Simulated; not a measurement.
All-electron atom: Tl+ in [Hg].

Method: scalar-relativistic Kohn-Sham, SCAN, spin-polarised, spherical densities, finite nucleus; meta-GGA in the generalised Kohn-Sham scheme; Fermi nuclear charge, rms radius 5.4759 fm; computed with a radial shooting solver on a logarithmic mesh with Libxc functionals.

Energy parts (eV):
part                       energy
total                  -550856.26
kinetic                 620097.13
electron-nucleus      -1372881.31
Hartree                 212258.05
exchange-correlation    -10330.13

Orbitals (lengths in bohr, moments of r in powers of bohr; r(max) is where P^2 peaks):
orbital  occ.  eigenvalue (eV)       <r^4>   r(max)   <1/r>
1s          2        -85690.85   3.762e-07  0.01003   99.39
2s          2        -15293.20  0.00005448  0.05810   23.36
2p          6        -13153.72  0.00004492  0.04832   20.60
3s          2        -3669.226    0.001955   0.1637   8.663
3p          6        -3050.010    0.002175   0.1636   7.855
3d         10        -2406.326    0.001677   0.1336   7.370
4s          2        -831.2898     0.04302   0.3690   3.717
4p          6        -627.4045     0.05766   0.3888   3.351
4d         10        -387.2832     0.07860   0.3954   3.009
5s          2        -140.8329       1.083   0.8074   1.543
4f         14        -122.6571      0.1377   0.3585   2.604
5p          6         -85.3447       1.972   0.9062   1.320
5d         10         -23.1952       9.073    1.108  0.9539
6s          2         -16.8139       61.37    2.048  0.5330

The highest occupied level is 6s at -16.814 eV. The electron density at the nucleus is 2.719e+06 e/bohr^3 (large components only). For comparison, the ionisation energy in NIST's Atomic Spectra Database is 20.428 eV (measured). In exact Kohn-Sham theory the highest level is minus the ionisation energy, but local and semilocal functionals leave it too shallow, through self-interaction and a potential that decays too fast; potentials with the right tail come closer. Summed over all electrons, <r^2> = 51.81 bohr^2, which gives a Langevin (diamagnetic) susceptibility term of -41 x 10^-6 cm^3/mol. The density falls to 0.001 e/bohr^3 at r = 3.93 bohr.

Beside tabulated values, note that scalar-relativistic runs lack spin-orbit coupling.

The calculation behind this needed 0.28 s of wall time on one thread (processor not recorded).
